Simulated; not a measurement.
No, configuration [Rn] 5f14 7s2.

All-electron calculation, scalar-relativistic Kohn-Sham, TASK exchange with Perdew-Wang LDA correlation, spin-polarised, spherical densities, finite nucleus; meta-GGA in the generalised Kohn-Sham scheme; Fermi nuclear charge, rms radius 5.9 fm (estimated from 0.836 A^(1/3) + 0.57 fm). Program: a radial shooting solver on a logarithmic mesh with Libxc functionals.

Energy parts (Ry):
| part | energy |
|---|---|
| total | -73087.8247 |
| kinetic | 90328.3389 |
| electron-nucleus | -189114.0886 |
| Hartree | 26832.5483 |
| exchange-correlation | -1134.6234 |

Orbitals (lengths in bohr, moments of r in powers of bohr; <r^-3> diverges for s and p1/2; r(90%) holds 90 % of the orbital's charge):
[
 {"orbital": "1s", "occ.": "2", "eigenvalue (Ry)": "-11033.39", "r(90%)": "0.0218", "<r^-3>": "-"},
 {"orbital": "2s", "occ.": "2", "eigenvalue (Ry)": "-2153.292", "r(90%)": "0.0766", "<r^-3>": "-"},
 {"orbital": "2p", "occ.": "6", "eigenvalue (Ry)": "-1714.152", "r(90%)": "0.0770", "<r^-3>": "74700"},
 {"orbital": "3s", "occ.": "2", "eigenvalue (Ry)": "-562.1791", "r(90%)": "0.186", "<r^-3>": "-"},
 {"orbital": "3p", "occ.": "6", "eigenvalue (Ry)": "-442.8206", "r(90%)": "0.199", "<r^-3>": "18920"},
 {"orbital": "3d", "occ.": "10", "eigenvalue (Ry)": "-355.1700", "r(90%)": "0.188", "<r^-3>": "1884"},
 {"orbital": "4s", "occ.": "2", "eigenvalue (Ry)": "-151.9464", "r(90%)": "0.386", "<r^-3>": "-"},
 {"orbital": "4p", "occ.": "6", "eigenvalue (Ry)": "-113.0058", "r(90%)": "0.427", "<r^-3>": "5268"},
 {"orbital": "4d", "occ.": "10", "eigenvalue (Ry)": "-79.46648", "r(90%)": "0.451", "<r^-3>": "488.0"},
 {"orbital": "4f", "occ.": "14", "eigenvalue (Ry)": "-45.93999", "r(90%)": "0.451", "<r^-3>": "112.7"},
 {"orbital": "5s", "occ.": "2", "eigenvalue (Ry)": "-35.31885", "r(90%)": "0.771", "<r^-3>": "-"},
 {"orbital": "5p", "occ.": "6", "eigenvalue (Ry)": "-22.72582", "r(90%)": "0.885", "<r^-3>": "1380"},
 {"orbital": "5d", "occ.": "10", "eigenvalue (Ry)": "-11.06303", "r(90%)": "1.04", "<r^-3>": "107.9"},
 {"orbital": "5f", "occ.": "14", "eigenvalue (Ry)": "-0.44327", "r(90%)": "1.68", "<r^-3>": "13.39"},
 {"orbital": "6s", "occ.": "2", "eigenvalue (Ry)": "-4.96613", "r(90%)": "1.73", "<r^-3>": "-"},
 {"orbital": "6p", "occ.": "6", "eigenvalue (Ry)": "-2.05019", "r(90%)": "2.27", "<r^-3>": "204.5"},
 {"orbital": "7s", "occ.": "2", "eigenvalue (Ry)": "-0.31696", "r(90%)": "5.79", "<r^-3>": "-"}
]

The highest occupied level is 7s at -4.313 eV. For comparison, the ionisation energy in NIST's Atomic Spectra Database is 6.626 eV (measured). In exact Kohn-Sham theory the highest level is minus the ionisation energy, but local and semilocal functionals leave it too shallow, through self-interaction and a potential that decays too fast; potentials with the right tail come closer. The density falls to 0.001 e/bohr^3 at r = 5.04 bohr.

Beside tabulated values, note that scalar-relativistic runs lack spin-orbit coupling.

The run behind this took 0.49 s of wall time on one thread (processor not recorded).
